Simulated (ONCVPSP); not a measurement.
K: ONCV pseudisation with PBE, scalar-relativistic reference atom.

```json
{
  "Element": "potassium",
  "Generator": "ONCVPSP 4.0.1",
  "Type": "optimised norm-conserving Vanderbilt (ONCV)",
  "Functional": "PBE",
  "Relativity": "scalar-relativistic",
  "Frozen core": "[Ne]",
  "Valence charge": "9",
  "Reference configuration": "3s2 3p6 4p1",
  "Partial waves": "3s: rc 1.90 bohr, ncon 4, nbas 7, qcut 5.3 1/bohr, 2 projectors, debl 2.5 Ha; 3p+4p: rc 2.20 bohr, ncon 3, nbas 6, qcut 7.9 1/bohr, 2 projectors; d scattering state at 0.1 Ha: rc 2.20 bohr, ncon 3, nbas 8, qcut 4.1 1/bohr, 2 projectors, debl 3 Ha; f scattering state at 0.22 Ha: rc 2.35 bohr, ncon 3, nbas 6, qcut 4.6 1/bohr, 1 projector",
  "Local potential": "polynomial inside 1.40 bohr (lpopt 5, dvloc0 3 Ha)",
  "Core correction": "Teter function, fcfact 1.5, rcfact 1.35"
}
```

All-electron outer shells of the reference configuration (PBE, scalar-relativistic, ld1.x):

```csv
shell,level (eV),outermost node (bohr),outermost maximum (bohr)
3s,-36.82,0.48,1.08
3p,-20.27,0.45,1.15
4p,-1.39,1.86,5.86
```

Question: Does the generator finish with these settings?

Answer: Yes, a potential is produced and its reference levels are reproduced.

Question: Estimate the cutoffs (Ha) at which the residual kinetic energy of the hardest occupied pseudo-wave falls to 1 and 0.1 mHa per electron.

Answer: 12 Ha and 15 Ha. The cutoffs count occupied waves only; projector 2 of the d channel, the hardest unoccupied one, needs 81 Ha at the loose tolerance.

Question: Does the potential have ghost states?

Answer: No bound ghost flagged; GHOST(+) flagged for s at 42.1 eV.

Question: Which valence shell sets the plane-wave cutoff?

Answer: 3p: 12 Ha for 1 mHa per electron, against 11 Ha for 3s.

Question: Tests: 3s2 3p6 4s1 4p0; 3s2 3p6 4p0; 3s2 3p6 4s0.5 4p0; 3s2 3p5 4s1 4p0. Which has the largest error in its energy relative to the reference configuration, and how large is it?

Answer: 3s2 3p5 4s1 4p0, with +108 meV (all-electron minus pseudo) on +23.38 eV.

Timing: the ONCVPSP run behind this took 4.3 s of wall time on one thread (processor not recorded).
